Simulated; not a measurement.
Values are calculated unless marked as measured or tabulated.
Sr II, 37 electrons, occupied as [Kr] 5s1 (the NIST ground configuration). Level of theory: scalar-relativistic Kohn-Sham, SCAN, spin-unpolarised, spherical densities, finite nucleus; meta-GGA in the generalised Kohn-Sham scheme; Fermi nuclear charge, rms radius 4.224 fm (a radial shooting solver on a logarithmic mesh with Libxc functionals).

Unscreened Slater integrals over Kohn-Sham orbitals (hartree).

integral       value
F0(5s,5s)    0.22507
F0(5s,4p)    0.28163
G1(5s,4p)   0.019741
F0(5s,4s)    0.28519
G0(5s,4s)   0.011806
F0(5s,3d)    0.30112
G2(5s,3d)  0.0060179
F0(4p,4p)    0.57943
F2(4p,4p)    0.30435
F0(4p,4s)    0.61649
G1(4p,4s)    0.41472
F0(4p,3d)    0.75378
F2(4p,3d)    0.16224
G1(4p,3d)   0.052444
G3(4p,3d)   0.049509
F0(4s,4s)    0.66262
F0(4s,3d)    0.84515
G2(4s,3d)   0.069040
F0(3d,3d)     1.8348
F2(3d,3d)    0.89142
F4(3d,3d)    0.56364

Run time: the calculation behind this took 0.47 s on one thread (processor not recorded).
